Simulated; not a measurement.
Calculated with an electronic-structure code (gas phase, PBE0-D4/def2-TZVP geometries, no zero-point term in ΔE). CCSD(T)/CBS adds triple-zeta CCSD(T) − MP2 to the extrapolated MP2 energy (def2 sets, frozen cores). For Se outer-core shells are correlated without core-valence functions, which leaves a few kJ/mol of doubt a bond. Scalar relativity is left out up to krypton. One conformer a species, not always the lowest. Close contacts that the SMILES don't draw, and that count in the energies: F···Al 2.07 Å in `C[CH]([AlH2])[SiH2]F`; Al···F 2.01 Å in `FC[Se][AlH2]`.

`FC[Se][SiH3]` + `C[CH]([AlH2])[SiH2]F` → `FC[Se][AlH2]` + `CC([SiH3])[SiH2]F`  (redistribution)

| species | MP2/def2-QZVPP energy (Eh) |
| --- | --- |
| `FC[Se][SiH3]` | -2830.30340 |
| `C[CH]([AlH2])[SiH2]F` | -711.73462 |
| `FC[Se][AlH2]` | -2782.66165 |
| `CC([SiH3])[SiH2]F` | -759.39747 |

Q: Work out ΔE.

A: ΔE = (-2782.66165) + (-759.39747) − (-2830.30340) − (-711.73462) = -0.02110 Eh = -55.4 kJ/mol. CCSD(T)/CBS gives -54.4 kJ/mol.

Largest T1 diagnostic among the species: 0.011.

In def2-TZVPP, CCSD(T) changes the Hartree–Fock value by +6.2 kJ/mol (the triples alone add +1.0 kJ/mol) and MP2 changes it by +5.7 kJ/mol. From PBE to PBE0 (25 % exact exchange), in def2-TZVPP and without D4, ΔE moves by −5.8 kJ/mol.

Wall-clock times of runs on species here (8 to 14 atoms): PBE0-D4/def2-TZVPP single point (4 runs), 2.3 to 4.7 s each; MP2/def2-QZVPP single point (4 runs), 15 to 41 s each; CCSD(T)/def2-TZVPP single point (4 runs), 82 s to 17 min each; PBE0-D4/def2-TZVP vibrational analysis, 2.7 min. They ran on 4 threads of AMD EPYC 7B13 or Arm Neoverse V1 (where recorded). Some hosts were shared, and the program was a development build.
